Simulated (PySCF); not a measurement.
An EPR job on `Oc1[c]c(F)sc1O` [radical].

Method: UKS B3LYP, pcH-1 on C F H O S, non-relativistic, mean-field spin-orbit, GIAO (PySCF 2.14.0). Geometry: GFN2-xTB. The command runs a driver script over a list of jobs; the input below is this job's line of settings and its coordinates in Å.

Command:
```bash
OMP_NUM_THREADS=1 python probes_run.py task.json out
```

Input:
```
{"job": {"kind": "epr", "basis": "pcH-1"}, "charge": 0, "multiplicity": 2}
O     -1.146795     1.560022    -0.114942
C     -0.199143     0.586942    -0.038695
C      1.190422     0.735963    -0.140693
C      1.848987    -0.412527    -0.009144
F      3.147883    -0.646047     0.036592
S      0.752794    -1.838516     0.087138
C     -0.580351    -0.735516     0.166872
O     -1.841129    -1.195580     0.162996
H     -0.716040     2.390595    -0.347099
H     -2.447747    -0.440681     0.174447
```

Output:
```
UKS, coarse grid
  cycle   1  E = -801.79588023  |g| = 7.09e-01
  cycle   2  E = -801.20842307  |g| = 1.31e+00
  cycle   3  E = -801.92673016  |g| = 3.27e-01
  cycle   4  E = -801.97364420  |g| = 1.56e-01
  cycle   5  E = -801.98392938  |g| = 5.56e-02
  cycle   6  E = -801.98541475  |g| = 3.50e-02
  cycle   7  E = -801.98594002  |g| = 1.95e-02
  cycle   8  E = -801.98613974  |g| = 1.56e-02
  cycle   9  E = -801.98630471  |g| = 1.22e-02
  cycle  10  E = -801.98641414  |g| = 9.45e-03
  cycle  11  E = -801.98655953  |g| = 4.23e-03
  cycle  12  E = -801.98658940  |g| = 2.41e-03
  cycle  13  E = -801.98660916  |g| = 2.53e-03
  cycle  14  E = -801.98662718  |g| = 3.90e-04
  cycle  15  E = -801.98662850  |g| = 2.20e-04
UKS, final grid
  cycle   1  E = -801.98661674  |g| = 2.69e-04
  cycle   2  E = -801.98661668  |g| = 4.88e-04
  cycle   3  E = -801.98661680  |g| = 1.01e-04
  cycle   4  E = -801.98661680  |g| = 8.76e-05
  cycle   5  E = -801.98661681  |g| = 5.58e-05
  cycle   6  E = -801.98661682  |g| = 5.37e-05
  cycle   7  E = -801.98661682  |g| = 3.96e-05
  cycle   8  E = -801.98661683  |g| = 2.92e-05
E = -801.98661683 Eh   <S^2> = 0.7581 (exact 0.7500)
g shifts (ppm)      1          2          3
  rmc          -196       -196       -196
  gc             -1         38         59
  oz_so       -3513        946       3798
  total       -3707        789       3664
hyperfine (MHz)  atom isotope    a_iso     a_fc   dipolar eigenvalues
    0   17O      -1.03      -1.02    -12.43      4.67      7.77
    1   13C       1.65       1.65    -11.79     -6.84     18.63
    2   13C     215.69     215.90    -44.16    -36.58     80.74
    3   13C      13.94      14.03    -21.18    -15.05     36.24
    4   19F      61.02      60.68    -87.04    -75.07    162.12
    5   33S      -2.20      -2.28     -6.40     -4.52     10.92
    6   13C      28.17      28.18    -21.55    -20.24     41.79
    7   17O      -8.30      -8.33    -31.96     15.49     16.47
    8    1H      -3.24      -3.25     -4.50      0.65      3.86
    9    1H      -5.60      -5.62     -5.80     -3.93      9.73
```

rmc, gc and oz_so are the mass-correction, gauge-correction and orbital-Zeeman/spin–orbit parts of the g shift along its three principal axes; a_iso is the isotropic hyperfine coupling and a_fc its Fermi-contact part. Atoms in this output count from 0.

Task: Get g_iso from the total shifts.

Result: Their mean is 249 ppm; added to g_e = 2.002319 it gives 2.00257.

Task: How far is ⟨S²⟩ from the pure-spin value?

Result: S = 0.5 gives S(S+1) = 0.75; the run has 0.7581, 0.0081 more.

Main results: ⟨S²⟩ 0.758; g_iso 2.0026.

Isolated species at its GFN2-xTB geometry (one conformer only).

Task: How long does this job take on Arm Neoverse V1, one thread, shared host with 32 logical CPUs at a one-minute load of 30? And the peak memory of the process?

Result: About 72 s (density and orbital grids were written too), with 0.80 GiB resident at the peak, the Python interpreter and its libraries included.
Labels such as C1 count atoms from 1, the log's own numbers from 0.
